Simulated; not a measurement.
Exchange energies: the exact (Fock) value of the Kohn-Sham orbitals and density-functional approximations, as 100 (|E| - |E exact|)/|E exact|, negative where the magnitude is too small. Species: S+ [Ne] 3s2 3p3; Bi [Hg] 6p3; B2+ [He] 2s1. All-electron calculation, non-relativistic Kohn-Sham, exchange-only PBE, spin-polarised, spherical densities, point nucleus. Program: a radial shooting solver on a logarithmic mesh with Libxc functionals. Every spin shell is full or empty, so the densities are truly spherical. Functionals are evaluated on that one density, not self-consistently.

functional	S+	Bi	B2+
exact (hartree)	-24.7405	-366.068	-3.21744
LDA	-7.97	-3.75	-13.34
PBEsol	-3.49	-1.79	-5.57
PW91	-0.12	+0.03	-0.92
WC	-1.60	-0.63	-3.28
SOGGA	-3.53	-1.79	-5.75
G96	+0.07	+0.45	-0.08
EV93	+1.25	-0.54	+4.50
APBE	+0.60	+0.22	+0.34
revTPSS	-0.46	-0.91	+0.26
SCAN	+0.28	+0.04	-0.05
MS2	+0.11	-0.68	+0.47
Tao-Mo	-0.13	-0.85	+0.53
TASK	-2.98	-1.80	-1.38

Run times: 3 timed runs behind this needed 0.11 to 0.45 s of wall time each, on one thread (processor not recorded).
